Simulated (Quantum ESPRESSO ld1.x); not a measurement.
Results of a calculation; reference values are marked as such.
Question: These are the eigenvalues of the occupied orbitals of an atom or ion with whole-number occupations (hartree). Code: ld1.x of Quantum ESPRESSO 7.5. Model: scalar-relativistic Kohn-Sham, LDA (Slater exchange, Perdew-Zunger correlation), spin-polarised, spherical densities, point nucleus.

| orbital | eigenvalue |
|---|---|
| 1s up | -5387.13 |
| 1s down | -5387.13 |
| 2s up | -1045.36 |
| 2s down | -1045.36 |
| 2p up | -834.019 |
| 2p down | -834.018 |
| 3s up | -271.545 |
| 3s down | -271.544 |
| 3p up | -214.199 |
| 3p down | -214.198 |
| 3d up | -171.996 |
| 3d down | -171.995 |
| 4s up | -72.8118 |
| 4s down | -72.8102 |
| 4p up | -54.1874 |
| 4p down | -54.1856 |
| 4d up | -38.1178 |
| 4d down | -38.1160 |
| 4f up | -21.9555 |
| 4f down | -21.9538 |
| 5s up | -16.9120 |
| 5s down | -16.9092 |
| 5p up | -10.9099 |
| 5p down | -10.9070 |
| 5d up | -5.38318 |
| 5d down | -5.37858 |
| 6s up | -2.52618 |
| 6s down | -2.50632 |
| 6p up | -1.19181 |
| 6p down | -1.16609 |
| 5f up | -0.41877 |
| 5f down | -0.40494 |
| 7s up | -0.38045 |

Which element is it, and in what charge state? The configuration may be excited. Open shells, if any, are filled with parallel spins first.

Answer: Z = 101, mendelevium, charge +1: Md+ in [Hg] 5f14 6p5 7s1. The list shows which subshells hold electrons but not how many an open one holds; the 1s level, -5387.1 hartree, gives Z - s = 103.8 by -(Z - s)^2/2, which with screening and relativity narrows Z to a few neighbours, and the depths of the outer levels then fix element, charge and occupations together.

Time and hardware: the run behind this took 0.94 s of wall time on one thread (processor not recorded).
